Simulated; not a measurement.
Reactions of AlClH2 (`[AlH2][Cl]`).

Program: an electronic-structure code. Geometries: PBE0-D4/def2-TZVP. ΔE: electronic, gas phase. CBS: MP2 limit from def2 TZ/QZ plus the TZ coupled-cluster correction, frozen cores. This one scheme is used for every species. Functionals use def2-TZVPP. def2 core potentials past Kr. For As, Ge, Sn outer-core shells are correlated without core-valence functions, which leaves a few kJ/mol of doubt a bond. Scalar relativity is left out up to krypton. One conformer a species, not always the lowest. Close contacts that the SMILES don't draw, and that count in the energies: Al···Cl 2.46 Å in `Cl[CH2][AlH][Cl]`.

| reaction | B2PLYP (kcal/mol) |
| --- | --- |
| `[AlH2][Cl]` + `O[SiH2][AlH][F]` → `O[SiH2][AlH][Cl]` + `[F][AlH2]` | -0.7 |
| `[AlH2][Cl]` + `C=C=N` → `C=C=[N][AlH2]` + HCl | 10.0 |
| `[AlH2][Cl]` + `FCO[SiH3]` → `[SiH3]O[CH2][AlH][Cl]` + H–F | -6.1 |
| `[AlH2][Cl]` + `B[SiH2][AsH]C` → `C[AsH][AlH2]` + `B[SiH2]Cl` | 13.7 |
| `[AlH2][Cl]` + `O[B](F)[GeH3]` → `[OH][AlH2]` + `F[B](Cl)[GeH3]` | 18.6 |
| `[AlH2][Cl]` + `P[SiH2]CCl` → `Cl[CH2][AlH][Cl]` + `[SiH3]P` | -4.0 |
| `[AlH2][Cl]` + `C[N](C)[ZnH]` → `C[N](C)[AlH][Cl]` + `[ZnH2]` | -20.2 |
| `[AlH2][Cl]` + `C=C=C([SiH3])CCl` → `C=C=[C]([AlH2])[SiH3]` + `ClCCl` | 39.5 |
| `[AlH2][Cl]` + `[CH3][SnH3]` → `[CH3][SnH2][AlH2]` + HCl | 31.9 |
| `[AlH2][Cl]` + `[SiH3]S[SiH]1CO1` → `[Cl][AlH][SiH]1CO1` + `[SiH3]S` | 15.2 |

(1) Give the CCSD(T)/CBS values in the same order. (Best estimate.)

Largest T1 diagnostic: 0.016, for `[ZnH2]`.

## Answers

(1) Computed: -1.0, 11.2, -10.4, 13.9, 18.8, -3.5, -20.1, 40.4, 30.2, 15.8 kcal/mol.

Wall-clock times of runs on species here (2 to 13 atoms): PBE0-D4/def2-TZVPP single point (30 runs), 0.15 to 5 s each on 2 to 4 threads, plus one NVIDIA H100 GPU for one of the runs; PBE0-D4/def2-TZVP vibrational analysis (25 runs), 1.2 s to 3.4 min each on 2 to 4 threads. They ran on various AMD EPYC, Arm Neoverse and Intel Xeon processors (where recorded). Some hosts and some GPUs were shared with other jobs. The program was a development build.
